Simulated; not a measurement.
All-electron atom: Li in [He] 2s1 (the NIST ground configuration).

Method: Dirac Kohn-Sham, RPBE, spin-unpolarised, spherical densities, finite nucleus; Fermi nuclear charge, rms radius 2.444 fm; computed with a radial shooting solver on a logarithmic mesh with Libxc functionals.

Energy parts (eV):
total: -203.646
kinetic: 202.345
electron-nucleus: -466.343
Hartree: 109.953
exchange-correlation: -49.601

Orbitals (lengths in bohr, moments of r in powers of bohr; <r^-3> diverges for s and p1/2; r(90%) holds 90 % of the orbital's charge):
[
 {"orbital": "1s1/2", "occ.": "2", "eigenvalue (eV)": "-51.9738", "<r^-3>": "-", "<r^4>": "0.5971", "r(90%)": "1.05"},
 {"orbital": "2s1/2", "occ.": "1", "eigenvalue (eV)": "-2.9006", "<r^-3>": "-", "<r^4>": "622.9", "r(90%)": "6.19"},
 {"orbital": "2p1/2", "occ.": "0", "eigenvalue (eV)": "-1.1143", "<r^-3>": "-", "<r^4>": "2166", "r(90%)": "8.46"},
 {"orbital": "2p3/2", "occ.": "0", "eigenvalue (eV)": "-1.1141", "<r^-3>": "0.05947", "<r^4>": "2166", "r(90%)": "8.46"}
]

The highest occupied level is 2s1/2 at -2.901 eV. For comparison, the ionisation energy in NIST's Atomic Spectra Database is 5.392 eV (measured). In exact Kohn-Sham theory the highest level is minus the ionisation energy, but local and semilocal functionals leave it too shallow, through self-interaction and a potential that decays too fast; potentials with the right tail come closer. The density falls to 0.001 e/bohr^3 at r = 4.16 bohr. The electron density at the nucleus is 14.13 e/bohr^3.

Beside tabulated values, note that spin-unpolarised runs miss the spin-polarisation part of the exchange energy of open shells.

Run time: the run behind this took 0.03 s (wall time) on one thread (processor not recorded).
